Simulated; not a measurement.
A set of 12 reactions (ligand exchange), with CCSD(T)/CBS values in kJ/mol:

```
                                                              reaction      ΔE
                         `[Cl][GaH][Br]` + HBr → `[Br][GaH][Br]` + HCl   -11.6
                              `CC[SiH2]C` + CH₃SH → `CC[SiH2]SC` + CH₄   -69.5
                                 `BOB` + `N=C(N)F` → `BNC(=N)F` + `BO`   -16.3
                  `CN[SiH2][GaH2]` + `PP` → `P[PH][GaH2]` + `CN[SiH3]`   -44.3
   `N=C1OC([SiH3])O1` + `C[SiH](N)S` → `C[SiH](S)N[SiH3]` + `N=C1OCO1`   -79.0
`O[SiH2]S[SiH3]` + `[NH2][Mg][OH]` → `[NH2][Mg][O][SiH3]` + `O[SiH2]S`   -62.9
           `[AlH2][CH2]CI` + `N=C[SeH]` → `[AlH2]/[N]=C\[SeH]` + `CCI`  -107.7
              `[OH][GeH2][C]1=CN1` + HBr → `[OH][GeH2][Br]` + `C1=CN1`   -70.3
     `C=C(S)[SiH2]Cl` + `C=CN[SiH3]` → `C=CN([SiH3])[SiH2]Cl` + `C=CS`   -49.4
                                   `C=C(C)BC` + `BS` → `BSBC` + `C=CC`   -48.0
                    `CS[SiH2]BCl` + `C[SeH]` → `C[Se]BCl` + `CS[SiH3]`  -102.3
         `FB([SiH3])[SeH]` + `F[SiH2]P` → `F[SiH2]P[SiH3]` + `FB[SeH]`   -47.1
```

Program: an electronic-structure code. Geometries: PBE0-D4/def2-TZVP. ΔE: electronic, gas phase. CCSD(T)/CBS is the MP2 limit (def2-TZVPP, def2-QZVPP) plus CCSD(T) − MP2 in def2-TZVPP, frozen cores. This one scheme is used for every species. DFT in def2-TZVPP. B3LYP here is the variant with VWN-RPA as its local correlation; programs differ in this. def2 core potentials past Kr. For Br, Ga, Ge, I, Mg, Se outer-core shells are correlated without core-valence functions, which leaves a few kJ/mol of doubt a bond. Scalar relativity is left out up to krypton. One conformer a species, not always the lowest.

(1) Give the mean, mean absolute and largest difference (level minus CCSD(T)/CBS, kJ/mol) for: PBE-D4, r2SCAN-D4, PBE0-D4, B3LYP-D4, ωB97X-V, ωB97M-V, B2PLYP, PBE, B3LYP, HF/def2-TZVPP, CCSD/def2-TZVPP, HF/CBS(def2), MP2/CBS(def2), CCSD/CBS(def2). (An estimate is asked.)

The largest T1 diagnostic in the set is 0.015, for `BS` (customary mark 0.02).

CCSD(T)/CBS is a level of theory with its own doubt, and the functionals carry their triple-zeta basis error, so these figures describe this set and don't rank the functionals.

Results:

(1) The program gave:
| level | mean | mean absolute | largest |
| --- | --- | --- | --- |
| PBE-D4 | 3.4 | 5.4 | 16.6 |
| r2SCAN-D4 | -0.1 | 2.8 | -6.9 |
| PBE0-D4 | 1.8 | 3.3 | 12.0 |
| B3LYP-D4 | 1.4 | 3.7 | 10.6 |
| ωB97X-V | 2.2 | 3.0 | 7.8 |
| ωB97M-V | 1.4 | 2.3 | 6.7 |
| B2PLYP | 0.4 | 3.6 | -8.7 |
| PBE | 4.1 | 5.8 | 14.8 |
| B3LYP | 2.5 | 6.3 | 15.6 |
| HF/def2-TZVPP | -0.4 | 9.9 | -22.4 |
| CCSD/def2-TZVPP | 1.0 | 2.9 | 8.4 |
| HF/CBS(def2) | -0.6 | 10.3 | -25.0 |
| MP2/CBS(def2) | -3.3 | 4.5 | -10.6 |
| CCSD/CBS(def2) | 0.4 | 1.8 | 4.9 |

Wall times of runs on species here (2 to 15 atoms): PBE-D4/def2-TZVPP single point (47 runs), 0.25 to 4.6 s each on 2 to 4 threads, plus one NVIDIA H100 GPU for 3 of the runs; B97M-V/def2-TZVPP single point (35 runs), 0.7 to 19 s each on 2 to 4 threads; MP2/def2-QZVPP single point (37 runs), 2.5 to 39 s each on 2 to 4 threads, plus one NVIDIA H100 GPU for 4 of the runs; PBE0-D4/def2-TZVP vibrational analysis (35 runs), 1.5 s to 3.6 min each on 2 to 4 threads, plus one NVIDIA H100 GPU for 2 of the runs. They ran on various AMD EPYC, Arm Neoverse and Intel Xeon processors (where recorded). Some hosts and some GPUs were shared with other jobs. The program was a development build.
